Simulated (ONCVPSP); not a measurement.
## zirconium: ONCV pseudisation with PBE, scalar-relativistic reference atom.

ONCVPSP 4.0.1 was run on this input:

```
# ATOM AND REFERENCE CONFIGURATION
# atsym  z   nc   nv     iexc    psfile
  Zr 40.00    8    2        4      upf
#
#   n    l    f
    1    0    2.00
    2    0    2.00
    2    1    6.00
    3    0    2.00
    3    1    6.00
    3    2   10.00
    4    0    2.00
    4    1    6.00
    4    2    2.00
    5    0    2.00
#
# PSEUDOPOTENTIAL AND OPTIMIZATION
# lmax
    2
#
#   l,   rc,      ep,       ncon, nbas, qcut
    0    2.60    0.00    4    8    2.60
    1    2.40    0.33    3    8    4.00
    2    2.80    0.00    4    8    5.80
#
# LOCAL POTENTIAL
# lloc, lpopt,  rc(5),   dvloc0
    4    5    1.70    0.00
#
# VANDERBILT-KLEINMAN-BYLANDER PROJECTORs
# l, nproj, debl
    0    3    2.60
    1    2    0.40
    2    3    2.90
#
# MODEL CORE CHARGE
# icmod, fcfact, rcfact
    0    0.00    0.00
#
# LOG DERIVATIVE ANALYSIS
# epsh1, epsh2, depsh
   -2.00    5.00    0.02
#
# OUTPUT GRID
# rlmax, drl
    6.00    0.01
#
# TEST CONFIGURATIONS
# ncnf
    4
# nvcnf
#   n    l    f
    2
    4    2    2.00
    5    0    1.00
#
    2
    4    2    2.00
    5    0    0.00
#
    2
    4    2    1.00
    5    0    0.00
#
    2
    4    2    3.00
    5    0    1.00
#
```

Command:

```bash
oncvpsp.x < Zr.dat > Zr.out
```

Resulting log (shortened: citation, most of the input echo, consistency checks and plot data are left out):

```
[... start of the log left out ...]
         0.00001     0.00027       55.45

Calculating optimized projector #   3

 for l=   0

    Fraction of norm inside rc  0.124535
    Optimizing pswf for qcut=   2.59 a_B^-1,  ecut=   3.36 Ha
    Residual kinetic energy error=  5.30D-01 Ha

    Energy error per electron        Cutoff
         Ha          eV             Ha
         0.01000     0.27211       39.00
         0.00100     0.02721       46.50
         0.00010     0.00272       57.67
         0.00001     0.00027       79.89

   Wellstate for l =  1  n =  6
     eigenvalue =   0.3300
     asymptotic potential =   0.8300
     half-point radius =  8.3653

   Wellstate for l =  1  n =  6
     eigenvalue =   0.7300
     asymptotic potential =   1.2300
     half-point radius =  5.4688

Calculating optimized projector #   1

 for l=   1

    Fraction of norm inside rc  0.077625
    Optimizing pswf for qcut=   4.01 a_B^-1,  ecut=   8.02 Ha
    Residual kinetic energy error=  1.60D-04 Ha
 ERROR pspot:  first pseudo wave function has node,          program will stop
 ERROR pspot: try changing psp parameters for this l
```

The run stopped because the optimised pseudo-wave of the first projector has a node, so the radial equation cannot be inverted for a potential.

The run took about 0.85 s on one core of a shared server CPU.
